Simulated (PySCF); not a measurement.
Molecule: `CC(C)(C)BBr`, C4H10BBr.

Atom-mapped SMILES (the numbers label the heavy atoms): `[CH3:1][C:2]([CH3:3])([CH3:4])[BH:5][Br:6]`. Each H is labelled by its parent atom.

Geometry PBE0-D3(BJ)/def2-SVP throughout; GIAO in PySCF 2.14.0 with density-fitted response routines, gas phase, one conformer, non-relativistic; equivalent atoms averaged; functional PBE0.

(1) How do the shifts δ (against TMS, BF3·OEt2, HBr at the same level) depend on the basis set? (ppm; last column core-seconds on shared hosts with different chips, so compare them loosely)

(2) Which nucleus moves most, in ppm?

(3) Taking the largest basis, def2-TZVP (263 functions), as the yardstick, rank the others by their worst heavy-atom deviation.

Answers

(1) 
```tsv
basis set	functions	C2	C1/C3/C4	B5	Br6	H(B5)	H(C1)/H(C3)/H(C4)	core-s
STO-3G	53	29.9	26.2	89.0	204.8	7.23	0.85	5.6
pcSseg-0	90	28.7	31.1	96.4	500.0	8.57	1.22	11
6-31G	92	30.0	28.4	84.7	359.7	8.58	1.23	11
6-31G*	122	27.7	27.2	83.7	361.4	8.01	1.12	16
cc-pVDZ	147	31.5	29.0	86.8	458.6	7.92	1.06	21
def2-SVP	152	26.6	28.1	86.3	465.7	7.81	1.00	20
pcSseg-1	176	29.3	28.7	88.3	513.0	7.73	1.09	21
aug-cc-pVDZ	241	31.2	27.1	84.9	476.8	8.00	1.11	46
def2-TZVP	263	30.7	28.5	87.9	466.6	7.90	1.05	48
```

(2) Br6 (bromine bonded to B): from 204.8 ppm with STO-3G to 513.0 ppm with pcSseg-1. The smallest spread is 0.38 ppm, at H(C1)/H(C3)/H(C4). Proton shifts span only some 12 ppm, so a few tenths of a ppm matter as much there as several ppm in carbon.

(3) def2-SVP 4.1 ppm (152 functions), cc-pVDZ 8.0 ppm (147 functions), aug-cc-pVDZ 10.2 ppm (241 functions), pcSseg-0 33.4 ppm (90 functions), pcSseg-1 46.4 ppm (176 functions), 6-31G* 105.2 ppm (122 functions), 6-31G 106.9 ppm (92 functions), STO-3G 261.8 ppm (53 functions).

Relativistic effects, spin–orbit coupling among them, are left out; they matter for Br and for the light atoms bonded to it.

A small basis that lands close on one nucleus may do so by chance; judge by the trend and by all nuclei.
